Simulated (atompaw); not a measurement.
How hard is this actinium PAW (atompaw) potential?

| Property | Result |
| --- | --- |
| Element | actinium (Ac) |
| Generator | atompaw 4.2.0.5 |
| Type | PAW |
| Functional | PBE |
| Relativity | non-relativistic |
| Frozen core | [Xe] 4f14 5d10 |
| Valence charge | 11 |
| Reference configuration | 5f0 6s2 6p6 6d1 7s2 7p0 |
| Partial waves | 6s (bound): rc 2.15 bohr; 7s (bound): rc 3.00 bohr; 6p (bound): rc 3.00 bohr; 7p (bound, empty): rc 3.00 bohr; 6d (bound): rc 3.00 bohr; 6d channel at 0.1 Ry: rc 3.00 bohr; 5f (bound, empty): rc 3.00 bohr; 5f channel at 1.15 Ry: rc 3.00 bohr |
| Local potential | bessel scheme, radius 2.10 bohr |
| Core correction | smooth core density matched at 2.30 bohr |
| Augmentation charge | sinc compensation charge, radius 2.45 bohr; PAW radius 3.00 bohr; waves and projectors: custom rrkj vanderbiltortho |

The pseudo-atom Hamiltonian at the reference potential is diagonalised in spherical Bessel functions j_l(qr) that vanish at 20 bohr, with q² up to the cutoff. All-electron valence levels (Ry): 6s -2.3829, 7s -0.2442, 6p -1.4822, 7p -0.1043, 6d -0.2679, 5f -0.4046.

Task: How do the lowest levels (Ry) of each channel move with the cutoff, and are there ghosts?

Result:

| cutoff (Ry) | s #1 | s #2 | s #3 | p #1 | p #2 | d #1 | f #1 | Σ f·Δε (mRy) |
| --- | --- | --- | --- | --- | --- | --- | --- | --- |
| 8 | -2.3821 | -0.2426 | 0.0026 | -1.4808 | -0.0984 | -0.2637 | -0.2656 | 17.7 |
| 10 | -2.3825 | -0.2439 | 0.0022 | -1.4820 | -0.1013 | -0.2673 | -0.3727 | 3.8 |
| 12 | -2.3826 | -0.2441 | 0.0020 | -1.4820 | -0.1034 | -0.2678 | -0.3984 | 2.3 |
| 15 | -2.3828 | -0.2441 | 0.0020 | -1.4822 | -0.1042 | -0.2679 | -0.4042 | 1.0 |
| 18 | -2.3828 | -0.2442 | 0.0020 | -1.4822 | -0.1042 | -0.2679 | -0.4042 | 0.5 |
| 21 | -2.3828 | -0.2442 | 0.0020 | -1.4822 | -0.1042 | -0.2680 | -0.4044 | 0.4 |
| 400 | -2.3830 | -0.2442 | 0.0020 | -1.4822 | -0.1042 | -0.2680 | -0.4046 | 0.0 |

Result: no extra level below or beside the all-electron valence levels (s, p, d, f tested); 10 mRy is reached at 10 Ry and 1 mRy at 15 Ry.

Cost: the atompaw run behind this needed 6.1 s on one thread (processor not recorded).
